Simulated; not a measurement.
Gas-phase electronic energies from the program, PBE0-D4/def2-TZVP geometries. CBS: MP2 limit from def2 TZ/QZ plus the TZ coupled-cluster correction, frozen cores. Functionals use def2-TZVPP. Elements past krypton have def2 core potentials. For In outer-core shells are correlated without core-valence functions, which leaves a few kJ/mol of doubt a bond. Each species was taken in one conformer, which may not be the lowest.

`[SiH3][O][In]([Cl])[Cl]` + `CN[SiH2]F` → `CN([SiH3])[SiH2]F` + `[OH][In]([Cl])[Cl]`  (ligand exchange at the Si–O bond)

Q: Is it downhill or uphill in electronic energy at CCSD(T)/CBS, and by how much? (Best estimate.)

A: The calculation gave: Uphill: ΔE = +49.1 kJ/mol.

Q: What do these levels give: B2PLYP, HF/def2-TZVPP, MP2/def2-TZVPP, SCS-MP2/def2-TZVPP, MP2/def2-QZVPP, MP2/CBS(def2)? (An estimate is asked.)

A: the program gave: B2PLYP 51.9, HF/def2-TZVPP 70.2, MP2/def2-TZVPP 46.9, SCS-MP2/def2-TZVPP 51.0, MP2/def2-QZVPP 47.9, MP2/CBS(def2) 47.9 kJ/mol.

Largest T1 diagnostic among the species: 0.014.

The D4 term adds −6.3 kJ/mol with B3LYP and −3.2 kJ/mol with PBE0; it sums over pairs of atoms, weighted by their polarisabilities, and B3LYP, whose exchange is more repulsive, gets the larger term. In def2-TZVPP, CCSD(T) changes the Hartree–Fock value by −22.1 kJ/mol (the triples alone add −3.4 kJ/mol) and MP2 changes it by −23.3 kJ/mol. From PBE to PBE0 (25 % exact exchange), in def2-TZVPP and without D4, ΔE moves by +5.1 kJ/mol.

B3LYP here is the variant with VWN-RPA as its local correlation; programs differ in this.

Wall-clock times of runs on species here (5 to 13 atoms): PBE0-D4/def2-TZVPP single point (4 runs), 2.7 to 4.2 s each; PBE0-D4/def2-TZVP vibrational analysis (3 runs), 96 s to 3.2 min each. They ran on 2 to 4 threads of various AMD EPYC, Arm Neoverse and Intel Xeon processors (where recorded). Some hosts were shared with other jobs. The program was a development build.
